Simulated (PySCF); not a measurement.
# U⁵⁸⁺ (uranium, charge +58) across methods

[Ar] 3d10 4s2 4p4, high-spin 3P determinant. All numbers are calculated (PySCF 2.14, the spin-free X2C one-electron Hamiltonian (Gaussian nucleus), in an uncontracted even-tempered set (18 s from 8.3 bohr⁻², ratio 2.5; 14 p from 11 bohr⁻², ratio 2.5; 8 d from 19 bohr⁻², ratio 2.5; 4 f from 54 bohr⁻², ratio 2.7; 4 g from 81 bohr⁻², ratio 2.7)).

```json
{"method": "r2SCAN", "E (hartree)": "-25261.70", "mean ε 4s β (eV)": "-4168.2", "mean ε 4p α (eV)": "-3814.5", "mean ε 4p β (eV)": "-3800.7", "Σ⟨r²⟩ (bohr²)": "1.060", "⟨S²⟩": "2.000"}
{"method": "UHF", "E (hartree)": "-25257.64415", "mean ε 4s β (eV)": "-4203.5", "mean ε 4p α (eV)": "-3848.1", "mean ε 4p β (eV)": "-3832.4", "Σ⟨r²⟩ (bohr²)": "1.060", "⟨S²⟩": "2.000"}
{"method": "LDA", "E (hartree)": "-25245.38", "mean ε 4s β (eV)": "-4167.4", "mean ε 4p α (eV)": "-3810.8", "mean ε 4p β (eV)": "-3798.8", "Σ⟨r²⟩ (bohr²)": "1.060", "⟨S²⟩": "2.000"}
{"method": "B3LYP", "E (hartree)": "-25262.01", "mean ε 4s β (eV)": "-4175.6", "mean ε 4p α (eV)": "-3819.1", "mean ε 4p β (eV)": "-3806.2", "Σ⟨r²⟩ (bohr²)": "1.060", "⟨S²⟩": "2.000"}
{"method": "PBE0", "E (hartree)": "-25261.57", "mean ε 4s β (eV)": "-4177.1", "mean ε 4p α (eV)": "-3820.8", "mean ε 4p β (eV)": "-3807.7", "Σ⟨r²⟩ (bohr²)": "1.060", "⟨S²⟩": "2.000"}
{"method": "MN15", "E (hartree)": "-25281.61", "mean ε 4s β (eV)": "-4181.1", "mean ε 4p α (eV)": "-3825.1", "mean ε 4p β (eV)": "-3817.7", "Σ⟨r²⟩ (bohr²)": "1.058", "⟨S²⟩": "2.000"}
```

(1) Estimate the same row for PBE.

Spin-orbit coupling is strong in this species (close to jj coupling), so the high-spin LS determinant is a model state, not a physical level.

Answers

(1) E (hartree) = -25262.25; mean ε 4s β (eV) = -4167.6; mean ε 4p α (eV) = -3811.1; mean ε 4p β (eV) = -3798.8; Σ⟨r²⟩ (bohr²) = 1.059; ⟨S²⟩ = 2.000.

Time and hardware: 7 timed runs behind this took 1.1 to 12 s of wall time each (median 3.4 s), on 2 threads of Arm Neoverse V1. The hosts were shared with other jobs, which can slow a run. Work shared with other runs, such as the integrals, isn't counted.
